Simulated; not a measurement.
Species: N3+. Configuration: 1s1 2s2 3d1 (not the ground configuration). All-electron calculation, scalar-relativistic Kohn-Sham, LDA (Slater exchange, Perdew-Zunger correlation), spin-polarised, spherical densities, point nucleus; open shells are filled with parallel spins first. Program: a radial shooting solver on a logarithmic mesh with Libxc functionals.

X-ray form factor f0, the Fourier transform of the density (f0(0) = 4):

sin(theta)/lambda (1/angstrom)  f0 (electrons)
0.05                                     3.845
0.1                                      3.453
0.15                                     2.979
0.2                                      2.538
0.25                                     2.168
0.3                                      1.864
0.4                                      1.401
0.5                                      1.085
0.6                                      0.890
0.8                                      0.723
1                                        0.660
1.25                                     0.584
1.5                                      0.494
2                                        0.322

The run behind this took 0.05 s (wall time) on one thread (processor not recorded).
